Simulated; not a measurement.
One change: `CC(C)I` becomes `CC(C)BS`.

PBE0-D4/def2-TZVP geometries, multiplicity 1. Each molecule was computed in one conformer, which needn't be the lowest.

Elements past krypton have def2 core potentials.

```json
{"property": "HOMO energy (ωB97M-V/def2-TZVPP) / eV", "`CC(C)I`": "-9.33"}
{"property": "size of the dipole moment (B3LYP/def2-TZVPP) / D", "`CC(C)I`": "2.20"}
{"property": "HOMO–LUMO gap (PBE0/def2-TZVPP) / eV", "`CC(C)I`": "6.43"}
{"property": "HOMO energy (B3LYP/def2-TZVPP) / eV", "`CC(C)I`": "-6.91"}
{"property": "zero-point energy (PBE0-D4/def2-TZVP) / kJ/mol", "`CC(C)I`": "246.1"}
{"property": "HOMO energy (PBE0/def2-TZVPP) / eV", "`CC(C)I`": "-7.15"}
```

Task: What does the change do to each property? (Estimate.)

Result: Computed: 
| property | `CC(C)BS` | shift |
| --- | --- | --- |
| HOMO energy (ωB97M-V/def2-TZVPP) / eV | -10.34 | -1.01 |
| size of the dipole moment (B3LYP/def2-TZVPP) / D | 1.26 | -0.94 |
| HOMO–LUMO gap (PBE0/def2-TZVPP) / eV | 7.33 | 0.90 |
| HOMO energy (B3LYP/def2-TZVPP) / eV | -7.88 | -0.97 |
| zero-point energy (PBE0-D4/def2-TZVP) / kJ/mol | 305.5 | 59.4 |
| HOMO energy (PBE0/def2-TZVPP) / eV | -8.13 | -0.98 |

With PBE0 the HOMO falls by 0.98 eV and the LUMO falls by 0.08 eV, so the gap widens by about 0.90 eV. PBE moves the HOMO by -0.96 eV and ωB97M-V by -1.01 eV. The zero-point energy changes by 59.4 kJ/mol with +9 modes. Dipoles are sizes alone; their direction can turn.

B3LYP here is the variant with VWN-RPA as its local correlation; programs differ in this.

Spin–orbit coupling is left out; it splits and shifts lone-pair levels of the heavy atoms by tenths of an eV.

Positive LUMOs are unbound, so they and the gaps depend on the basis.

Wall-clock times of runs on species here (11 to 14 atoms): PBE0-D4/def2-TZVPP single point (2 runs), 2.2 to 3.8 s each; B97M-V/def2-TZVPP single point (2 runs), 8 to 12 s each; wB97M-V/def2-TZVPP single point (2 runs), 9 to 15 s each; PBE0-D4/def2-TZVP relaxation (2 runs), 19 to 27 s each; PBE0-D4/def2-TZVP vibrational analysis (2 runs), 2 to 3.7 min each. They ran on 4 threads of Arm Neoverse V1 or Arm Neoverse V2. The hosts were shared, so the times are rough. The program was a development build.
